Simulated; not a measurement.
All-electron atom: Re4+ in [Xe] 4f14 5d3. Calculated with a radial shooting solver on a logarithmic mesh with Libxc functionals: Dirac Kohn-Sham, PBE, spin-unpolarised, spherical densities, finite nucleus; open shells fill j = l - 1/2 first; Fermi nuclear charge, rms radius 5.3698 fm.

Normalised radial functions P(r) = r R(r) (large component), r in bohr:

| r | 4d5/2 |
|---|---|
| 0.0006697 | 0.0000 |
| 0.0009004 | 0.0000 |
| 0.001211 | 0.0000 |
| 0.001628 | 0.0000 |
| 0.002188 | 0.0001 |
| 0.002942 | 0.0003 |
| 0.003956 | 0.0006 |
| 0.005318 | 0.0015 |
| 0.00715 | 0.0034 |
| 0.009613 | 0.0076 |
| 0.01292 | 0.0168 |
| 0.01738 | 0.0361 |
| 0.02336 | 0.0748 |
| 0.03141 | 0.1479 |
| 0.04223 | 0.2740 |
| 0.05678 | 0.4655 |
| 0.07633 | 0.7014 |
| 0.1026 | 0.8893 |
| 0.138 | 0.8511 |
| 0.1855 | 0.4065 |
| 0.2494 | -0.4181 |
| 0.3353 | -1.2452 |
| 0.4508 | -1.5712 |
| 0.6061 | -1.2667 |
| 0.815 | -0.6894 |
| 1.096 | -0.2474 |
| 1.473 | -0.0542 |
| 1.981 | -0.0064 |
| 2.663 | -0.0003 |
| 3.58 | 0.0000 |
| 4.813 | 0.0000 |
| 6.471 | 0.0000 |

4d5/2: eigenvalue -293.70 eV, 1 radial node at r = 0.217 bohr, <r> = 0.505 bohr, 90 % of the charge inside 0.756 bohr.

The run behind this took 0.17 s of wall time on one thread of Arm Neoverse V2. The host was shared with other jobs, which can slow a run.
